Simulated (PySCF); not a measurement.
H$_{6}$BN, charge -1, doublet, at the geometry of the source list (a state made from the parent by changing its charge; the spin is typed, not shown lowest).

The PySCF input:
```python
from pyscf import gto, scf, dft, solvent

mol = gto.M(
    atom='''
B    -0.82200000    0.11210000   -0.02010000
N     0.82110000   -0.11420000    0.02140000
H    -1.22570000   -0.61330000   -0.87230000
H    -0.97780000    1.26380000   -0.28050000
H    -1.21540000   -0.18010000    1.06650000
H     1.01580000   -1.07170000    0.29120000
H     1.21440000    0.53030000    0.69760000
H     1.18950000    0.07300000   -0.90400000
''',
    basis='def2-svp',
    charge=-1,
    spin=1,
    verbose=4,
)

mf = dft.UKS(mol)
mf.xc = 'b3lyp'
mf = mf.PCM()
mf.with_solvent.method = 'C-PCM'
mf.with_solvent.eps = 32.613
mf.kernel()
```

### Question
Predict the HOMO energy from B3LYP/def2-SVP, C-PCM(methanol) (PySCF).

### Answer
-0.20 eV

### Question
Give the nuclear repulsion energy at the level B3LYP/def2-SVP, C-PCM(methanol).

### Answer
40.7676 Eh

### Question
What is the computed number of basis functions (B3LYP/def2-SVP, C-PCM(methanol))?

### Answer
58

### Question
Predict the total energy from B3LYP/def2-SVP, C-PCM(methanol).

### Answer
-83.1565 Eh

These values belong to the state on which the SCF converged, which isn't shown to be the lowest. def2-SVP has no diffuse functions, so it describes the anion's weakly bound extra electron poorly, and the HOMO energy in particular depends strongly on the basis.
